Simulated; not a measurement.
Q: Ionisation of the thorium ion Th+, [Rn] 6d1 7s2, to [Rn] 5f1 6d1 as the strength of local exchange is varied. All-electron calculation, Dirac Kohn-Sham, Slater X-alpha exchange (alpha = 2/3 is LDA exchange), no correlation, spin-unpolarised, spherical densities, point nucleus; open shells fill j = l - 1/2 first. Program: a radial shooting solver on a logarithmic mesh with Libxc functionals.

alpha  E(Th+) (hartree)  exchange (hartree)  IE (eV)  -e of the level emptied (eV)  <r> of it (bohr)
0.568       -26448.8870           -370.7280   12.259                 8.639 (7s1/2)             3.851
0.667       -26513.5813           -436.3953   11.693                 9.262 (7s1/2)             3.767
0.81        -26607.3040           -531.7986   10.749                10.199 (7s1/2)             3.652
0.971       -26713.2134           -639.9887    9.525                11.304 (7s1/2)             3.532
1.002       -26733.6532           -660.9150    9.271                11.523 (7s1/2)             3.510
x           -26739.5902           -666.9961    9.196                11.587 (7s1/2)             3.504

Which alpha was used in the last row?

A: alpha = 1.011. NIST Atomic Spectra Database: 12.1 +/- 0.2 eV (measured). The Delta-SCF value meets it near alpha = 0.60. Spin polarisation and multiplet splitting are left out, so open shells lie too high by an amount that depends on their filling.

Beside tabulated values, note that spin-unpolarised runs miss the spin-polarisation part of the exchange energy of open shells.

Cost: 12 timed runs behind this took 0.16 to 0.2 s of wall time each (median 0.18 s), on one thread (processor not recorded).
